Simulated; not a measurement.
Problem. The mean radii <r> (bohr) of the occupied orbitals of an atom or ion are listed with their occupations. Method: scalar-relativistic Kohn-Sham, BLYP, spin-unpolarised, spherical densities, point nucleus; computed with a radial shooting solver on a logarithmic mesh with Libxc functionals.

orbital  occ.      <r>
1s          2  0.01552
2s          2  0.06458
2p          6  0.05876
3s          2   0.1559
3p          1   0.1549

Name the element and its charge.

Solution. Z = 84, polonium, charge +71: Po71+ in [Ne] 3s2 3p1. The 1s radius gives Z: for a bare nucleus <r> = (2 gamma + 1)/(2Z) with gamma = sqrt(1 - (Z/c)^2), 0.01536 bohr for Z = 84, and screening makes it slightly larger (0.01552 here). The occupations add up to 13, and the charge is Z minus that.

Run time: the calculation behind this took 0.11 s of wall time on one thread (processor not recorded).
